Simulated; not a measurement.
Program: an electronic-structure code. Geometries: PBE0-D4/def2-TZVP. ΔE: electronic, gas phase. CCSD(T)/CBS adds triple-zeta CCSD(T) − MP2 to the extrapolated MP2 energy (def2 sets, frozen cores). Functionals use def2-TZVPP. B3LYP here is the variant with VWN-RPA as its local correlation; programs differ in this. For Ge outer-core shells are correlated without core-valence functions, which leaves a few kJ/mol of doubt a bond. Scalar relativity is left out up to krypton. One conformer a species, not always the lowest.

`F[SiH2][GeH3]` + `C=CN([SiH3])[SiH2]Cl` → `C=C[N]([GeH3])[SiH2]Cl` + `F[SiH2][SiH3]`  (redistribution)

Task: Is it downhill or uphill in electronic energy at CCSD(T)/CBS, and by how much? (Best estimate.)

Result: Computed: Uphill: ΔE = +0.43 eV.

Task: What do these levels give: PBE0-D4, B3LYP-D4, ωB97X-V, MP2/def2-QZVPP, HF/CBS(def2), CCSD/CBS(def2)? (Estimate.)

Result: the program gave: PBE0-D4 0.42, B3LYP-D4 0.45, ωB97X-V 0.43, MP2/def2-QZVPP 0.45, HF/CBS(def2) 0.45, CCSD/CBS(def2) 0.44 eV.

Largest T1 diagnostic among the species: 0.012.

From PBE to PBE0 (25 % exact exchange), in def2-TZVPP and without D4, ΔE moves by +0.04 eV.

Wall times of runs on species here (8 to 14 atoms): PBE0-D4/def2-TZVPP single point (4 runs), 1.9 to 9 s each on 2 threads, plus one NVIDIA H100 GPU for 2 of the runs; PBE0-D4/def2-TZVP vibrational analysis (2 runs), 40 to 70 s each on 2 threads. The processor was AMD EPYC 7R13 (where recorded). Some hosts and some GPUs were shared, and the program was a development build.
